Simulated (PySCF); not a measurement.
**C₆ coefficients of unlike pairs at UHF**

Calculated with PySCF 2.14 from the dipole response of each species, C₆(A,B) = (3/π) ∫ α_A(iu) α_B(iu) du, in atomic units, from isotropic polarisabilities. For ions this is the dispersion term alone; charge-induced terms of lower order in 1/R come first.

```json
{"species": "Zn", "configuration": "[Ar] 3d10 4s2 (1S)", "basis": "aug-cc-pwCVTZ-PP with ECP10MDF (8s8p7d4f3g)", "relativity": "core potential", "α (bohr³)": "50.76", "C₆ (like pair)": "399.0"}
{"species": "As⁺", "configuration": "[Ar] 3d10 4s2 4p2 (3P)", "basis": "aug-cc-pVTZ-PP with one added diffuse shell each of s, d, f type with ECP10MDF (7s5p5d3f)", "relativity": "core potential", "α (bohr³)": "16.93", "C₆ (like pair)": "102.7"}
{"species": "Rn⁺", "configuration": "[Xe] 4f14 5d10 6s2 6p5 (2P)", "basis": "def2-QZVPPD with the def2 core potential (60 electrons) (8s7p5d4f1g)", "relativity": "core potential", "α (bohr³)": "21.60", "C₆ (like pair)": "219.7"}
{"species": "F⁺", "configuration": "[He] 2s2 2p4 (3P)", "basis": "dyall-acv3z (15s9p4d2f)", "relativity": "none", "α (bohr³)": "1.710", "C₆ (like pair)": "3.119"}
```

Estimate C₆ for As⁺ with Zn.

The integral gives 189.0. The combination rule 2 C_A C_B / (C_A α_B/α_A + C_B α_A/α_B) gives 185.9 and the geometric mean 202.5.

No spin-orbit coupling is included.

The other pairs:

```
    pair     C₆
Rn⁺, As⁺  148.3
  F⁺, Zn  25.28
 Rn⁺, Zn  262.1
 F⁺, Rn⁺  24.55
 F⁺, As⁺  15.61
```
